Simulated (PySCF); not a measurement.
Species: CH₁₀OSi₃.
Cartesian coordinates in Å at the PBE0-D3(BJ)/def2-SVP level; atoms count from 1:
```xyz
15
CH10OSi3 angstrom
C     -2.6600   -0.0507   -0.5163
Si    -1.3832    0.3630    0.7829
O     -0.0858   -0.6745    0.6768
Si     1.1942   -1.1211   -0.2826
Si     2.7487    0.6342   -0.4114
H     -3.5396    0.6051   -0.4170
H     -2.2530    0.0763   -1.5314
H     -2.9968   -1.0936   -0.4090
H     -1.9570    0.2173    2.1517
H     -0.9005    1.7696    0.6071
H      0.7178   -1.4731   -1.6600
H      1.8266   -2.3348    0.3136
H      3.2303    1.0027    0.9558
H      3.9232    0.2234   -1.2436
H      2.1211    1.8411   -1.0348
```

Level of theory: core-valence-separated Tamm–Dancoff BHandHLYP/aug-pcX-1 (pcseg-1 on H, def2-SVPD on Si) in PySCF, non-relativistic, gas phase, PBE0-D3(BJ)/def2-SVP geometry. No empirical shift is added; at this level the pattern usually sits a few eV under experiment.

The lowest roots of each edge with f over 0.003 (five at most, numbered afresh; weaker and dark ones are left out), with transition dipoles (au) in the frame of the coordinates:

| root | edge | E (eV) | μx | μy | μz |
| --- | --- | --- | --- | --- | --- |
| 1 | C | 285.11 | -0.0138 | -0.0034 | -0.0176 |
| 2 | C | 285.63 | 0.0314 | -0.0270 | -0.0167 |
| 3 | C | 285.92 | -0.0311 | -0.0460 | 0.0385 |
| 4 | C | 286.00 | 0.0381 | -0.0366 | -0.0054 |
| 5 | C | 286.70 | 0.0299 | 0.0217 | 0.0503 |
| 6 | O | 531.99 | -0.0110 | -0.0074 | 0.0173 |
| 7 | O | 533.53 | 0.0079 | -0.0014 | 0.0285 |
| 8 | O | 533.62 | 0.0299 | -0.0289 | -0.0136 |
| 9 | O | 533.83 | 0.0235 | 0.0216 | -0.0061 |
| 10 | O | 534.00 | -0.0124 | -0.0046 | -0.0083 |

Problem. What are the oscillator strengths?

Solution. f = (2/3) ΔE |μ|², with ΔE in hartree (27.2114 eV):

```csv
root,ΔE (Eh),|μ|² (au),f,core hole on
1,10.4777,0.000512,0.004,C1
2,10.4967,0.001994,0.014,C1
3,10.5073,0.004565,0.032,C1
4,10.5105,0.002820,0.020,C1
5,10.5359,0.003895,0.027,C1
6,19.5502,0.000475,0.006,O3
7,19.6070,0.000877,0.011,O3
8,19.6101,0.001914,0.025,O3
9,19.6180,0.001056,0.014,O3
10,19.6241,0.000244,0.003,O3
```

Problem. Molecules are fixed in this frame and the field points along y. What effective strengths 3 f cos²θ do the roots have (θ between field and μ)?

Solution. root 1 (C1): 0.000, root 2 (C1): 0.015, root 3 (C1): 0.044, root 4 (C1): 0.028, root 5 (C1): 0.010, root 6 (O3): 0.002, root 7 (O3): 0.000, root 8 (O3): 0.033, root 9 (O3): 0.018, root 10 (O3): 0.001. Root 3 is the strongest. Averaged over all orientations cos²θ is 1/3, which gives f back.

Hardware: an Arm Neoverse N1 with one thread, shared host. Cost: 19 s, 0.72 GiB resident at most.

One conformer stands for the species.
